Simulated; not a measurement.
Isomers of C3H6S. Isolated molecules, 0 K electronic values unless said otherwise. One relaxed conformer stands for each flexible species; it need not be the lowest. Strings in code marks are SMILES.

Quantity: vertical ionisation energy (energy after one electron is removed minus that of the parent at the parent's geometry), in eV. The restricted reference of `CCC=S` is unstable towards unrestricted orbitals.

Case: `CCC=S` (C–C–C–S torsion 120°). Geometry of `CCC=S` (neutral, multiplicity 1, Å):

```xyz
10

C      1.1287     0.2402     0.2687
C     -0.0718    -0.1739    -0.5800
C     -1.3217    -0.2004     0.2236
S     -2.6459     0.6731    -0.0402
H      1.0053     1.2590     0.6410
H      2.0449     0.2014    -0.3227
H      1.2551    -0.4211     1.1293
H      0.0983    -1.1885    -0.9650
H     -0.1995     0.4920    -1.4350
H     -1.2934    -0.8817     1.0803
```

**Question.** What vertical ionisation energy (energy after one electron is removed minus that of the parent at the parent's geometry) does frozen-core CCSD(T)/cc-pVTZ // PBE0-D3(BJ)/def2-TZVP give?

**Answer.** 8.75 eV.
